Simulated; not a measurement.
Ag4+, 43 electrons, occupied as [Ar] 3d10 4s2 4p4 4d7 4f2 (not the ground configuration). Calculated with a radial shooting solver on a logarithmic mesh with Libxc functionals: scalar-relativistic Kohn-Sham, RPBE, spin-polarised, spherical densities, finite nucleus; open shells are filled with parallel spins first (spin-orbit coupling, left out, can overturn this in heavy ions); Fermi nuclear charge, rms radius 4.5454 fm.

X-ray form factor f0, the Fourier transform of the density (f0(0) = 43):

sin(theta)/lambda (1/angstrom),f0 (electrons)
0.05,42.459
0.1,40.992
0.15,38.942
0.2,36.623
0.25,34.236
0.3,31.905
0.4,27.698
0.5,24.317
0.6,21.728
0.8,18.072
1,15.257
1.25,12.169
1.5,9.652
2,6.645

Timing: the calculation behind this took 0.28 s (wall time) on one thread (processor not recorded).
